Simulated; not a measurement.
Excited configurations of Np XXIII: one electron is placed in a higher orbital outside [Xe] 4f14 5d2. The ground configuration is [Xe] 4f14 5d3. All-electron calculation, Dirac Kohn-Sham, BLYP, spin-unpolarised, spherical densities, point nucleus; open shells fill j = l - 1/2 first. Program: a radial shooting solver on a logarithmic mesh with Libxc functionals. Excitation = E - E(ground); binding = E(ion) - E, where the ion is the core of charge +23; n* = 23/sqrt(2 binding) in atomic units. These energies are relativistic, and a one-electron ion of charge +23 with no core already has n* below n in this formula (Dirac formula, point nucleus: 5f5/2 4.997, 6s1/2 5.988, 6p1/2 5.988, 6d3/2 5.995, 7s1/2 6.987, 7p1/2 6.987, 7d3/2 6.994). The quantum defect is therefore taken as that value minus n*, so that it holds no relativistic shift of the bare ion.

outer orbital  excitation (eV)  binding (eV)     n*  quantum defect  eigenvalue (eV)  <r> (bohr)
5f5/2                   133.73        432.58  4.079           0.918          -419.09      0.8491
6s1/2                   128.68        437.63  4.055           1.932          -427.25       1.100
6p1/2                   158.18        408.13  4.199           1.788          -398.11       1.141
6d3/2                   231.41        334.90  4.636           1.359          -326.21       1.310
7s1/2                   286.86        279.44  5.075           1.912          -273.62       1.705
7p1/2                   302.37        263.94  5.222           1.765          -258.36       1.766
7d3/2                   341.34        224.97  5.656           1.338          -220.02       1.990

The Delta-SCF ionisation energy is 566.31 eV (NIST Atomic Spectra Database: 565 eV, theoretical). Self-interaction in the functional shifts the binding energies and quantum defects, so they are the method's values and not measured ones. Spin polarisation and multiplet splitting are left out, so open shells lie too high by an amount that depends on their filling.

Beside tabulated values, note that spin-unpolarised runs miss the spin-polarisation part of the exchange energy of open shells.

Run times: 9 timed runs behind this needed 0.22 to 0.24 s of wall time each (median 0.23 s), on one thread (processor not recorded).
